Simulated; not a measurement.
Species: Rg. Configuration: [Rn] 5f14 6d10 7s1 (a chosen configuration; the ground configuration is not known).

All-electron calculation, Dirac Kohn-Sham, PBE, spin-unpolarised, spherical densities, point nucleus. Program: a radial shooting solver on a logarithmic mesh with Libxc functionals.

Energy parts (eV):
part                       energy
total                 -1261153.57
kinetic                1824330.80
electron-nucleus      -3517258.50
Hartree                 450638.85
exchange-correlation    -18864.72

Orbitals (lengths in bohr, moments of r in powers of bohr):
| orbital | occ. | eigenvalue (eV) | <r> | <r^4> | small-component weight |
|---|---|---|---|---|---|
| 1s1/2 | 2 | -188161.9 | 0.009897 | 6.451e-08 | 2.04e-01 |
| 2s1/2 | 2 | -38063.13 | 0.04070 | 7.801e-06 | 5.02e-02 |
| 2p1/2 | 2 | -36842.56 | 0.03180 | 4.151e-06 | 5.03e-02 |
| 2p3/2 | 4 | -26486.28 | 0.04509 | 0.00001223 | 3.81e-02 |
| 3s1/2 | 2 | -10155.11 | 0.1080 | 0.0002824 | 1.76e-02 |
| 3p1/2 | 2 | -9617.302 | 0.1002 | 0.0002310 | 1.75e-02 |
| 3p3/2 | 4 | -7117.387 | 0.1239 | 0.0005031 | 1.39e-02 |
| 3d3/2 | 4 | -6364.722 | 0.1056 | 0.0003032 | 1.38e-02 |
| 3d5/2 | 6 | -5935.541 | 0.1121 | 0.0003691 | 1.30e-02 |
| 4s1/2 | 2 | -2877.308 | 0.2320 | 0.005331 | 6.82e-03 |
| 4p1/2 | 2 | -2625.978 | 0.2282 | 0.005202 | 6.70e-03 |
| 4p3/2 | 4 | -1916.713 | 0.2716 | 0.01016 | 5.30e-03 |
| 4d3/2 | 4 | -1551.929 | 0.2631 | 0.009661 | 5.07e-03 |
| 4d5/2 | 6 | -1437.065 | 0.2746 | 0.01135 | 4.78e-03 |
| 4f5/2 | 6 | -958.0367 | 0.2540 | 0.009374 | 4.43e-03 |
| 4f7/2 | 8 | -924.3922 | 0.2594 | 0.01010 | 4.31e-03 |
| 5s1/2 | 2 | -733.4023 | 0.4604 | 0.07820 | 2.56e-03 |
| 5p1/2 | 2 | -624.1638 | 0.4696 | 0.08669 | 2.44e-03 |
| 5p3/2 | 4 | -423.0561 | 0.5553 | 0.1688 | 1.87e-03 |
| 5d3/2 | 4 | -271.3978 | 0.5889 | 0.2267 | 1.63e-03 |
| 5d5/2 | 6 | -242.9815 | 0.6148 | 0.2693 | 1.52e-03 |
| 6s1/2 | 2 | -126.2663 | 0.9499 | 1.424 | 7.44e-04 |
| 6p1/2 | 2 | -88.2853 | 1.022 | 1.975 | 6.41e-04 |
| 5f5/2 | 6 | -65.3689 | 0.7236 | 0.6332 | 1.08e-03 |
| 5f7/2 | 8 | -59.5535 | 0.7414 | 0.7036 | 1.04e-03 |
| 6p3/2 | 4 | -48.0876 | 1.267 | 4.809 | 4.21e-04 |
| 7s1/2 | 1 | -8.5536 | 2.558 | 89.81 | 9.70e-05 |
| 6d3/2 | 4 | -8.1347 | 1.762 | 25.00 | 2.18e-04 |
| 6d5/2 | 6 | -5.4171 | 1.946 | 40.90 | 1.80e-04 |

The highest occupied level is 6d5/2 at -5.417 eV. Summed over all electrons, <r^2> = 78.82 bohr^2, which gives a Langevin (diamagnetic) susceptibility term of -62.4 x 10^-6 cm^3/mol.

The run behind this took 5.3 s (wall time) on one thread (processor not recorded).
